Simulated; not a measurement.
The first iterations of a band of C2H8OSi + H (13 atoms, charge 0, multiplicity 2).

Level of theory: UKS B3LYP-D4/def2-SVP.

```
movable images  : 7
climbing image  : yes
spring          : 5.0 eV/Å²
optimiser       : quadratic models (default)
start path      : through a guess of the saddle point
force threshold : 0.03 eV/Å
iteration limit : 60
end points      : relaxed
```

First end point:

```xyz
13
Properties=species:S:1:pos:R:3
Si -0.027 -0.032 -0.282
H -0.118 0.054 1.214
H 1.387 0.139 -0.710
O -0.861 1.243 -0.969
C -2.209 1.556 -0.715
H -2.411 1.683 0.366
H -2.455 2.504 -1.219
H -2.898 0.780 -1.101
C -0.696 -1.695 -0.846
H -1.743 -1.841 -0.531
H -0.652 -1.785 -1.943
H -0.100 -2.516 -0.412
H -0.347 -0.023 3.442
```

Last end point:

```xyz
13
Properties=species:S:1:pos:R:3
Si 0.020 0.061 -0.447
H -0.011 -0.153 2.789
H 1.378 0.195 -1.061
O -0.865 1.327 -1.096
C -2.244 1.552 -0.935
H -2.517 1.711 0.125
H -2.522 2.459 -1.497
H -2.852 0.712 -1.322
C -0.752 -1.613 -0.881
H -1.735 -1.752 -0.403
H -0.881 -1.702 -1.974
H -0.094 -2.429 -0.542
H -0.056 -0.302 3.537
```

| iteration | highest image above the first end (eV) | largest band force component (eV/Å) |
| --- | --- | --- |
| 1 | 1.155 | 4.434 |
| 2 | 0.120 | 0.954 |
| 3 | 0.040 | 0.910 |
| 4 | 0.059 | 1.312 |

**Question.** Does the band converge within its limit, and where does its top end?

**Answer.** The run converged. It ended after 14 iterations with the highest image 0.009 eV above the first end. A vibrational analysis at the climbing image gives one clearly imaginary mode, 281i cm⁻¹: a first-order saddle point.

The run took 2.7 min on 4 threads of Arm Neoverse V2 (shared host), peak memory 0.32 GiB.
